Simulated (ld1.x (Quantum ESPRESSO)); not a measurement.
**rubidium (Rb): PAW pseudisation with LDA (PZ), scalar-relativistic reference atom.**

ld1.x (Quantum ESPRESSO) 7.5 was run on this input:

```
&input
   title='Rb', zed=37., rel=1, dft='PZ', iswitch=3,
   config='[Kr] 4d-2 4f-2 5s1 5p0',
   nld=4, rlderiv=3.55, eminld=-4.0, emaxld=5.0, deld=0.02
 /
 &inputp
   pseudotype=3, lpaw=.true., tm=.true., lloc=2,
   nlcc=.true., new_core_ps=.true.,
   which_augfun='BESSEL', rmatch_augfun=2.00,
   file_pseudopw='Rb.UPF', file_wfcaegen='ae.wfc', file_wfcncgen='nc.wfc', file_beta='beta', file_chi='chi', file_wfcusgen='us.wfc'
 /
7
4S  1  0   2.00   0.00  1.90  2.30  0.0
5S  2  0   1.00   0.00  1.90  2.30  0.0
4P  2  1   6.00   0.00  2.90  3.15  0.0
5P  3  1   0.00   0.00  2.90  3.15  0.0
4F  4  3  -2.00  -0.10  2.40  3.00  0.0
4F  4  3  -2.00   0.55  2.40  3.00  0.0
4D  3  2  -2.00   0.40  3.25  3.25  0.0
 &test
   configts(1)='4s2 4p6 5s1 5p0'
 /
```

Command:

```bash
ld1.x < Rb.in > Rb.out
```

Output (shortened: banner, matrices, multipoles, cross overlaps and the repeated all-electron block are left out):

```
Program LD1 v.7.5
     --------------------------- All-electron run ----------------------------

     Rb
     scalar relativistic calculation

     atomic number is 37.00
     dft =PZ   lsd =0 sic =0 latt =0  beta=0.20 tr2=1.0E-14
     Exchange-correlation= PZ
                           (   1   1   0   0   0   0   0)
     mesh =1219 r(mesh) = 100.89517 a.u. xmin = -7.00 dx = 0.01250
     1 Ry =  13.60569312 eV, c = 137.03599908

     n l     nl                  e(Ry)          e(Ha)          e(eV)
     1 0     1S 1( 2.00)     -1103.2225      -551.6112    -15010.1062
     2 0     2S 1( 2.00)      -147.4005       -73.7002     -2005.4859
     2 1     2P 1( 6.00)      -130.7875       -65.3938     -1779.4551
     3 0     3S 1( 2.00)       -21.8290       -10.9145      -296.9989
     3 1     3P 1( 6.00)       -16.5019        -8.2509      -224.5192
     4 0     4S 1( 2.00)        -2.3494        -1.1747       -31.9658
     4 1     4P 1( 6.00)        -1.1783        -0.5891       -16.0309
     3 2     3D 1(10.00)        -7.6595        -3.8298      -104.2131
     5 0     5S 1( 1.00)        -0.1739        -0.0869        -2.3654
     5 1     5P 1( 0.00)        -0.0577        -0.0288        -0.7847

     final scf error:  6.6E-15 reached in  29 iterations

     Etot =   -5955.288193 Ry,   -2977.644097 Ha,  -81025.823617 eV

     Ekin =    6097.211795 Ry,    3048.605897 Ha,   82956.792582 eV
     Encl =  -14359.608526 Ry,   -7179.804263 Ha, -195372.426970 eV
     Eh   =    2501.230172 Ry,    1250.615086 Ha,   34030.970149 eV
     Exc  =    -194.121634 Ry,     -97.060817 Ha,   -2641.159379 eV

     normalization and overlap integrals

     s(1S/1S) =  1.000000  <r> =   0.0403  <r2> =    0.0022  r(max) =   0.0264
     s(2S/2S) =  1.000000  <r> =   0.1781  <r2> =    0.0374  r(max) =   0.1498
     s(2P/2P) =  1.000000  <r> =   0.1552  <r2> =    0.0295  r(max) =   0.1196
     s(3S/3S) =  1.000000  <r> =   0.5116  <r2> =    0.3008  r(max) =   0.4500
     s(3P/3P) =  1.000000  <r> =   0.5195  <r2> =    0.3156  r(max) =   0.4444
     s(4S/4S) =  1.000000  <r> =   1.4531  <r2> =    2.4123  r(max) =   1.2543
     s(4P/4P) =  1.000000  <r> =   1.7284  <r2> =    3.4790  r(max) =   1.4213
     s(3D/3D) =  1.000000  <r> =   0.5257  <r2> =    0.3388  r(max) =   0.3922
     s(5S/5S) =  1.000000  <r> =   5.1150  <r2> =   30.0830  r(max) =   4.2168
     s(5P/5P) =  1.000000  <r> =   7.3659  <r2> =   62.6738  r(max) =   6.1354

     ------------------------ End of All-electron run ------------------------

     --------------------- Generating PAW atomic setup --------------------

      Generating local pot.: lloc=2, matching radius rcloc =   3.2500

      Computing core charge for nlcc:

       r > 0.93 : true rho core
      Core charge pseudized with two Bessel functions
      Integrated core pseudo-charge :  13.48
      Wfc-us  4S rcutus= 2.314  Estimated cut-off energy=    10.08 Ry
      Wfc-us  5S rcutus= 2.314  Estimated cut-off energy=    20.33 Ry
      Wfc-us  4P rcutus= 3.124  Estimated cut-off energy=     8.79 Ry
      Wfc-us  5P rcutus= 3.124  Estimated cut-off energy=    16.59 Ry
      Wfc-us  4F rcutus= 2.972  Estimated cut-off energy=    15.68 Ry
      Wfc-us  4F rcutus= 2.972  Estimated cut-off energy=    16.19 Ry

     Required augmentation: BESSEL   radius:    2.000000
     Suggested rho cutoff for augmentation:  38.00 Ry

     Estimated PAW energy = -232.620169 Ryd

     ------------------- End of pseudopotential generation -------------------

     Computing logarithmic derivative in   3.56210
     Computing logarithmic derivative in   3.56210
     Computing the partial wave expansion
     R is outside the sphere for l=    0 j= 0.00
     R is outside the sphere for l=    0 j= 0.00
     R is outside the sphere for l=    1 j= 0.00
     R is outside the sphere for l=    1 j= 0.00
       no projector for channel:   2
     R is outside the sphere for l=    3 j= 0.00
     R is outside the sphere for l=    3 j= 0.00

     ---------------------- Testing the pseudopotential ----------------------

     Rb
     scalar relativistic calculation

     atomic number is 37.00   valence charge is  9.00
     dft = SLA  PZ   NOGX NOGC   lsd =0 sic =0 latt =0  beta=0.20 tr2=1.0E-14
     mesh =1219 r(mesh) = 100.89517 xmin = -7.00 dx = 0.01250

     n l     nl             e AE (Ry)        e PS (Ry)    De AE-PS (Ry)
     1 0     4S   1( 2.00)       -2.34944       -2.34943       -0.00001
     2 1     4P   1( 6.00)       -1.17825       -1.17825       -0.00001
     2 0     5S   1( 1.00)       -0.17385       -0.17385       -0.00000
     3 1     5P   1( 0.00)       -0.05767       -0.05767       -0.00000

     eps = 7.0E-17  iter =  6

     Etot =   -5955.288193 Ry,   -2977.644097 Ha,  -81025.823617 eV
     Etotps =  -232.620168 Ry,    -116.310084 Ha,   -3164.958619 eV

     Ekin =      76.602971 Ry,      38.301486 Ha,    1042.236521 eV
     Encl =    -153.796982 Ry,     -76.898491 Ha,   -2092.514538 eV
     Ehrt =      38.695500 Ry,      19.347750 Ha,     526.479094 eV
     Ecxc =    -194.121657 Ry,     -97.060829 Ha,   -2641.159696 eV
     (Ecc =     -37.536714 Ry,     -18.768357 Ha,    -510.713009 eV)

     ---------------------- End of pseudopotential test ----------------------
```

The ghost test of this file was not conclusive. Its overlap operator is not positive definite in a basis up to 400 Ry (lowest eigenvalue p -0.39), so the file is unfit for use: the generalised eigenproblem breaks down once the basis is large enough, and its test numbers describe a broken file.

Generation and configuration tests took about 3.5 s on one core of a shared server CPU.

Transferability test of the new file with ld1.x, input:

```
&input
   title='Rb', zed=37., rel=1, dft='PZ', iswitch=2,
   config='[Kr] 4d-2 4f-2 5s1 5p0'
 /
 &test
   file_pseudo='Rb.UPF', nconf=8,
   configts(1)='4s2 4p6 5s1 5p0',
   configts(2)='4s2 4p6 5s0 5p0',
   configts(3)='4s2 4p6 5s0.5 5p0',
   configts(4)='4s2 4p6 5s0 5p1',
   configts(5)='4s2 4p5 5s1 5p0',
   configts(6)='4s1 4p6 5s1 5p0',
   configts(7)='4s2 4p6 5s1 5p0', lsdts(7)=1,
   configts(8)='4s2 4p6 5s0.5 5p0', lsdts(8)=1
 /
```

```bash
ld1.x < Rb.test.in > Rb.test.out
```

Pseudopotential blocks of its output, shortened (energy terms left out):

```
     ---------------------- Testing the pseudopotential ----------------------

     n l     nl             e AE (Ry)        e PS (Ry)    De AE-PS (Ry)
     1 0     4S   1( 2.00)       -2.34944       -2.34943       -0.00001
     2 1     4P   1( 6.00)       -1.17825       -1.17825       -0.00001
     2 0     5S   1( 1.00)       -0.17385       -0.17385       -0.00000
     3 1     5P   1( 0.00)       -0.05767       -0.05767       -0.00000

     eps = 6.4E-17  iter =  6

     Etot =   -5955.288193 Ry,   -2977.644097 Ha,  -81025.823617 eV
     Etotps =  -232.620168 Ry,    -116.310084 Ha,   -3164.958619 eV

     ---------------------- End of pseudopotential test ----------------------

          ---------------------- Testing the pseudopotential ----------------------

     n l     nl             e AE (Ry)        e PS (Ry)    De AE-PS (Ry)
     1 0     4S   1( 2.00)       -2.77710       -2.77543       -0.00167
     2 1     4P   1( 6.00)       -1.60172       -1.60054       -0.00118
     2 0     5S   1( 0.00)       -0.44245       -0.44256        0.00011
     3 1     5P   1( 0.00)       -0.25726       -0.25761        0.00035

     eps = 3.1E-15  iter = 13

     Etot =   -5954.973836 Ry,   -2977.486918 Ha,  -81021.546567 eV
     Etotps =  -232.305855 Ry,    -116.152927 Ha,   -3160.682169 eV
     dEtot_ae =       0.314357 Ry
     dEtot_ps =       0.314313 Ry,   Delta E=       0.000044 Ry

     ---------------------- End of pseudopotential test ----------------------

          ---------------------- Testing the pseudopotential ----------------------

     n l     nl             e AE (Ry)        e PS (Ry)    De AE-PS (Ry)
     1 0     4S   1( 2.00)       -2.54956       -2.54863       -0.00093
     2 1     4P   1( 6.00)       -1.37686       -1.37618       -0.00068
     2 0     5S   1( 0.50)       -0.31542       -0.31533       -0.00009
     3 1     5P   1( 0.00)       -0.17061       -0.17064        0.00003

     eps = 1.6E-15  iter = 11

     Etot =   -5955.166259 Ry,   -2977.583130 Ha,  -81024.164621 eV
     Etotps =  -232.498248 Ry,    -116.249124 Ha,   -3163.299810 eV
     dEtot_ae =       0.121934 Ry
     dEtot_ps =       0.121920 Ry,   Delta E=       0.000014 Ry

     ---------------------- End of pseudopotential test ----------------------

          ---------------------- Testing the pseudopotential ----------------------

     n l     nl             e AE (Ry)        e PS (Ry)    De AE-PS (Ry)
     1 0     4S   1( 2.00)       -2.45732       -2.45565       -0.00167
     2 1     4P   1( 6.00)       -1.28372       -1.28241       -0.00131
     2 0     5S   1( 0.00)       -0.22397       -0.22375       -0.00023
     3 1     5P   1( 1.00)       -0.10072       -0.10073        0.00001

     eps = 5.1E-15  iter = 20

     Etot =   -5955.169095 Ry,   -2977.584547 Ha,  -81024.203200 eV
     Etotps =  -232.501210 Ry,    -116.250605 Ha,   -3163.340116 eV
     dEtot_ae =       0.119098 Ry
     dEtot_ps =       0.118958 Ry,   Delta E=       0.000141 Ry

     ---------------------- End of pseudopotential test ----------------------
```

The test run then stopped with an error in new_paw_hamiltonian: “negative rho”.
